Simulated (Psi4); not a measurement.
The Psi4 input:
```
memory 2 GB

molecule {
1 1
  C     1.81682195   -0.10454548    0.18698269
  Si    0.09157273   -0.00740598    0.00564795
  C    -1.75334357    0.10492097   -0.17445794
  H     2.28077069   -0.81557719    0.85973539
  H     2.48707962    0.52866294   -0.38161051
  H    -2.06899649    1.14429443   -0.33153157
  H    -2.10498145   -0.49009214   -1.02813856
  H    -2.25676100   -0.26585735    0.72732560
}

set basis def2-svp

energy('pbe0')
print_variables()
```

Estimate the nuclear repulsion energy that PBE0/def2-SVP (Psi4) returns for this input.

89.9620 Eh

Give the number of basis functions at the level PBE0/def2-SVP.

71

Predict the total energy from PBE0/def2-SVP.

-367.958654 Ha
